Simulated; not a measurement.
Reaction (redistribution): `C[O][Ga]([NH2])[F]` + `[AlH2][CH2][GeH3]` → `[NH2][Ga]([F])[GeH3]` + `CO[CH2][AlH2]`

Calculated with an electronic-structure code (gas phase, PBE0-D4/def2-TZVP geometries, no zero-point term in ΔE). CCSD(T)/CBS is the MP2 limit (def2-TZVPP, def2-QZVPP) plus CCSD(T) − MP2 in def2-TZVPP, frozen cores. Functionals use def2-TZVPP. For Ga, Ge outer-core shells are correlated without core-valence functions, which leaves a few kJ/mol of doubt a bond. Scalar relativity is left out up to krypton. Each species was taken in one conformer, which may not be the lowest.

| level | ΔE (kcal/mol) |
| --- | --- |
| PBE0-D4 | 20.0 |
| B2PLYP | 22.5 |
| CCSD/def2-TZVPP | 24.5 |
| MP2/CBS(def2) | 26.5 |

Problem. What does CCSD(T)/CBS give? (An estimate is asked.)

Solution. The calculation gave: +23.8 kcal/mol. The listed levels differ from it by -3.8, -1.3, 0.7, 2.7 kcal/mol.

Largest T1 diagnostic among the species: 0.013.

From PBE to PBE0 (25 % exact exchange), in def2-TZVPP and without D4, ΔE moves by +1.9 kcal/mol.

CCSD(T)/CBS has its own doubt, a few kJ/mol and more with outer-core shells, so smaller differences from it don't rank the levels.

Wall-clock times of runs on species here: CCSD(T)/def2-TZVPP single point (4 runs), 9 s to 7.8 min each. They ran on 2 to 4 threads of various AMD EPYC and Arm Neoverse processors (where recorded), plus one NVIDIA H100 GPU for one of the runs. Some shared hosts and GPUs; development build.
